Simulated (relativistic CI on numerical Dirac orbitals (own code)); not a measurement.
**Level scheme of Db XLVIII**

Computed by Dirac-Coulomb-Breit CI, separate exchange-only KLI orbitals for each configuration, model QED, unscaled Slater integrals (own radial code, finite nucleus).

Configuration list (outside the closed core [Ar] 3d10): 4s²4p⁶4d¹⁰4f¹², 4s²4p⁶4d⁹4f¹³, 4s²4p⁶4d¹⁰4f¹¹5s, 4s²4p⁶4d⁸4f¹⁴, 4s²4p⁶4d¹⁰4f¹⁰5s², 4s²4p⁶4d¹⁰4f¹¹5p, 4s²4p⁵4d¹⁰4f¹³, 4s²4p⁶4d¹⁰4f¹⁰5s5p, 4s²4p⁶4d⁹4f¹²5s, 4s²4p⁴4d¹⁰4f¹⁴, 4s4p⁶4d¹⁰4f¹³, 4s²4p⁶4d⁸4f¹³5s, 4s²4p⁶4d¹⁰4f¹¹5f, 4s²4p⁶4d¹⁰4f¹¹6p, 4p⁶4d¹⁰4f¹⁴, 4s4p⁶4d⁹4f¹⁴. Levels of other configurations are missing.

The lowest level is 4s²4p⁶4d¹⁰4f¹² ³H6, with 93 % of that term; Hund's rules for 4s²4p⁶4d¹⁰4f¹² give ³H with J = 6, in agreement.

```
No.     Configuration  Term  J   E (eV)    %  Landé g  Lifetime (s)      jj configuration (%)
  1    4s²4p⁶4d¹⁰4f¹²    ³H  6    0.000   93    1.147                            4f7/2^6 (98)
  2    4s²4p⁶4d¹⁰4f¹²    ³F  4    1.866   60    1.135      1.47e+04             4f7/2^6 (100)
  3    4s²4p⁶4d¹⁰4f¹²    ¹D  2    9.205   53    1.067      5.93e+00              4f7/2^6 (99)
  4    4s²4p⁶4d¹⁰4f¹²    ³P  0   21.094   59               1.73e-01              4f7/2^6 (97)
  5    4s²4p⁶4d¹⁰4f¹²    ³H  5   25.451  100    1.025      4.56e-06     4f5/2^5 4f7/2^7 (100)
  6    4s²4p⁶4d¹⁰4f¹²    ¹G  4   27.856   38    1.031      1.08e-05     4f5/2^5 4f7/2^7 (100)
  7    4s²4p⁶4d¹⁰4f¹²    ³F  3   28.522  100    1.075      5.79e-06     4f5/2^5 4f7/2^7 (100)
  8    4s²4p⁶4d¹⁰4f¹²    ³P  2   35.045   57    1.147      7.94e-06      4f5/2^5 4f7/2^7 (96)
  9    4s²4p⁶4d¹⁰4f¹²    ¹I  6   36.702   93    1.003      1.91e-05      4f5/2^5 4f7/2^7 (98)
 10    4s²4p⁶4d¹⁰4f¹²    ³P  1   39.493  100    1.493      8.02e-06     4f5/2^5 4f7/2^7 (100)
 11    4s²4p⁶4d¹⁰4f¹²    ³H  4   52.997   70    0.859      3.22e-06     4f5/2^4 4f7/2^8 (100)
 12    4s²4p⁶4d¹⁰4f¹²    ¹D  2   59.355   44    0.928      3.04e-06      4f5/2^4 4f7/2^8 (98)
 13    4s²4p⁶4d¹⁰4f¹²    ¹S  0   74.728   58               1.96e-06      4f5/2^4 4f7/2^8 (97)
 14  4s²4p⁶4d¹⁰4f¹¹5s   ⁵I°  8  363.709   78    1.213                         4f7/2^5 5s (96)
 15  4s²4p⁶4d¹⁰4f¹¹5s   ³I°  7  366.429   56    1.107      2.20e-07           4f7/2^5 5s (97)
 16  4s²4p⁶4d¹⁰4f¹¹5s   ³G°  5  369.675   46    1.234      1.09e-07           4f7/2^5 5s (99)
 17  4s²4p⁶4d¹⁰4f¹¹5s   ³F°  4  371.197   25    1.046      8.56e-08           4f7/2^5 5s (99)
 18  4s²4p⁶4d¹⁰4f¹¹5s   ³H°  6  371.903   49    1.211      1.59e-07           4f7/2^5 5s (97)
 19  4s²4p⁶4d¹⁰4f¹¹5s   ³G°  5  373.653   27    1.058      7.08e-08           4f7/2^5 5s (96)
 20  4s²4p⁶4d¹⁰4f¹¹5s   ³P°  2  373.781   39    1.400      3.70e-08           4f7/2^5 5s (99)
 21  4s²4p⁶4d¹⁰4f¹¹5s   ³D°  1  374.511   40    0.920      2.07e-08           4f7/2^5 5s (99)
 22  4s²4p⁶4d¹⁰4f¹¹5s   ³D°  3  380.356   61    1.297      1.26e-07           4f7/2^5 5s (95)
 23  4s²4p⁶4d¹⁰4f¹¹5s   ³D°  2  381.333   35    1.013      3.33e-07           4f7/2^5 5s (95)
 24  4s²4p⁶4d¹⁰4f¹¹5s   ³F°  4  383.863   49    1.262      1.14e-07           4f7/2^5 5s (94)
 25  4s²4p⁶4d¹⁰4f¹¹5s   ³F°  3  385.131   27    1.035      5.74e-08           4f7/2^5 5s (94)
 26  4s²4p⁶4d¹⁰4f¹¹5s   ⁵I°  7  389.378   72    1.151      6.44e-07   4f5/2^5 4f7/2^6 5s (98)
 27  4s²4p⁶4d¹⁰4f¹¹5s   ⁵I°  6  390.514   51    1.033      1.40e-06   4f5/2^5 4f7/2^6 5s (98)
 28  4s²4p⁶4d¹⁰4f¹¹5s   ⁵F°  5  394.745   38    1.143      2.73e-07   4f5/2^5 4f7/2^6 5s (99)
 29  4s²4p⁶4d¹⁰4f¹¹5s   ³H°  4  394.991   32    0.991      2.42e-07   4f5/2^5 4f7/2^6 5s (98)
 30  4s²4p⁶4d¹⁰4f¹¹5s   ⁵G°  6  395.918   39    1.187      9.02e-07   4f5/2^5 4f7/2^6 5s (98)
 31  4s²4p⁶4d¹⁰4f¹¹5s   ⁵F°  4  396.992   30    1.153      1.40e-07   4f5/2^5 4f7/2^6 5s (99)
 32  4s²4p⁶4d¹⁰4f¹¹5s   ⁵G°  5  397.295   26    1.064      1.83e-07   4f5/2^5 4f7/2^6 5s (96)
 33  4s²4p⁶4d¹⁰4f¹¹5s   ³G°  3  397.304   34    1.018      7.16e-08   4f5/2^5 4f7/2^6 5s (99)
 34  4s²4p⁶4d¹⁰4f¹¹5s   ³K°  8  397.357   58    1.117                 4f5/2^5 4f7/2^6 5s (94)
 35  4s²4p⁶4d¹⁰4f¹¹5s   ⁵S°  2  397.375   49    1.509      8.90e-08   4f5/2^5 4f7/2^6 5s (98)
 36  4s²4p⁶4d¹⁰4f¹¹5s   ³K°  7  398.556   32    1.003      1.34e-07   4f5/2^5 4f7/2^6 5s (96)
 37  4s²4p⁶4d¹⁰4f¹¹5s   ³S°  1  398.775   44    1.092      2.92e-08   4f5/2^5 4f7/2^6 5s (99)
 38  4s²4p⁶4d¹⁰4f¹¹5s   ⁵G°  5  399.851   43    1.214      2.66e-07   4f5/2^5 4f7/2^6 5s (97)
 39  4s²4p⁶4d¹⁰4f¹¹5s   ³D°  3  401.120   51    1.268      6.75e-08   4f5/2^5 4f7/2^6 5s (98)
 40  4s²4p⁶4d¹⁰4f¹¹5s   ³G°  4  401.186   35    1.100      1.13e-07   4f5/2^5 4f7/2^6 5s (98)
 41  4s²4p⁶4d¹⁰4f¹¹5s   ¹D°  2  402.067   37    0.994      3.08e-08   4f5/2^5 4f7/2^6 5s (97)
 42  4s²4p⁶4d¹⁰4f¹¹5s   ³P°  0  402.396   77               4.31e-08  4f5/2^5 4f7/2^6 5s (100)
 43  4s²4p⁶4d¹⁰4f¹¹5s   ³P°  1  403.233   47    1.302      4.27e-08   4f5/2^5 4f7/2^6 5s (99)
 44  4s²4p⁶4d¹⁰4f¹¹5s   ³I°  7  403.566   69    1.093      6.37e-08   4f5/2^5 4f7/2^6 5s (99)
 45  4s²4p⁶4d¹⁰4f¹¹5s   ³I°  6  403.689   55    1.006      7.37e-08   4f5/2^5 4f7/2^6 5s (98)
```

Energies count from the lowest computed level; ° marks odd parity; lifetimes are radiative, by E1, M1, E2, M2 decay to levels of this space only; some are left blank where a channel outside the calculation adds to the decay or the decay crosses a small, uncertain gap. Filled j subshells are mostly left out of the jj labels.

The mean weight of the leading LS term, summed over parents, in these 45 levels is 53 %, and that of the leading jj configuration (from the same eigenvectors) 98 %, so jj coupling describes them better and the LS labels are nominal.

At this charge energies of transitions that change n are usually good to better than 1 %, and those within a shell (Δn = 0) to a few per cent.

LS names give the leading component of a level, which can be under half, so a name can repeat, a term be missing and a line seem to break the LS rules.

Time and hardware: the calculation behind this took 1.7 s on one thread (processor not recorded).
